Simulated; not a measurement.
Neutral thallium, 81 electrons, occupied as [Hg] 6p0.75 6d0.25 (fractional occupations, a model configuration). All-electron calculation, scalar-relativistic Kohn-Sham, LDA (Slater exchange, Perdew-Wang correlation), spin-polarised, spherical densities, point nucleus; open shells are filled with parallel spins first (spin-orbit coupling, left out, can overturn this in heavy ions). Program: a radial shooting solver on a logarithmic mesh with Libxc functionals.

Normalised radial functions P(r) = r R(r), r in bohr:

```
   r/bohr * 7s up (the largest magnitude, 0.365, reaches the edge; | marks zero)
 0.003227                             |*
 0.005604                             |*
 0.009733                             |*
   0.0169                             *
  0.02936                            *|
  0.05058                           * |
  0.08784                             |*
   0.1526                             |  *
   0.2649                         *   |
   0.4601                             |*
   0.7991                             |     *
    1.377                    *        |
    2.391                    *        |
    4.153                             |              *
    7.212                             |                          *
    12.53                             |               *
    21.58                             |   *
    37.48                             *
    65.09                             *
```

7s up (empty): eigenvalue -1.013 eV, 6 radial nodes at r = 0.0190, 0.0767, 0.197, 0.445, 1.03, 3.01 bohr, <r> = 8.83 bohr, 90 % of the charge inside 13.8 bohr.

Run time: the calculation behind this took 0.58 s of wall time on one thread (processor not recorded).
